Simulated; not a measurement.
Ideal-gas functions of AlBrH₂SSi (`[Br][Al]1[SiH2][S]1`) at 400 K and 1 bar, from a frequency run at PBE0-D4/def2-TZVP.

Molar mass 169.06 g/mol, point group Cs (symmetry number 1), electronic degeneracy 1, moments of inertia 79.182, 617.768, 691.048 u Å². Harmonic wavenumbers (cm⁻¹, unscaled): 108, 118, 245, 387, 437, 468, 586, 641, 687, 949, 2213, 2227.

Use S(trans) = R[1.5 ln M + 2.5 ln T − 1.1517]; rotational temperatures θ = 24.2544 K / I; S(rot) = R[ln(√π/σ · √(T³/θAθBθC)) + 1.5]; for each mode x = 1.438777 ν̃/T, S = R[x/(eˣ − 1) − ln(1 − e⁻ˣ)] and H = RT x/(eˣ − 1); 1 cm⁻¹ = 0.0119627 kJ/mol; R = 8.31446 J/(mol·K).

Question: By hand: the entropy, in J/(mol·K).

Answer: Translation 178.9. Rotation: θ = 0.3063, 0.0393, 0.0351 K, giving 124.3. Vibration, mode by mode: 16.23, 15.50, 9.63, 6.20, 5.36, 4.90, 3.50, 3.00, 2.63, 1.24, 0.03, 0.02, in all 68.2. Electronic 0.0. Sum 371.4 J/(mol·K).

Question: By hand: H − E and G − E in kJ/mol, counted from the electronic energy.

Answer: Zero-point energy ½ × 9066 × 0.0119627 = 54.2; thermal vibration 14.6; translation, rotation and pV give 4 RT = 13.3. H − E = 82.1 kJ/mol, and G − E = 82.1 − 400 × 371.4/1000 = -66.5 kJ/mol.

Vibration gives 18 % of the entropy, 31.7 J/(mol·K) of it from the modes under 150 cm⁻¹: soft modes count most, and the harmonic formula is weakest for them.

Wall-clock times of runs on this molecule (6 atoms): PBE0-D4/def2-TZVP relaxation, 22 s; PBE0-D4/def2-TZVP vibrational analysis, 1.7 min. They ran on 2 threads of Intel Xeon 6975P-C. The hosts were shared, so the times are rough. The program was a development build.
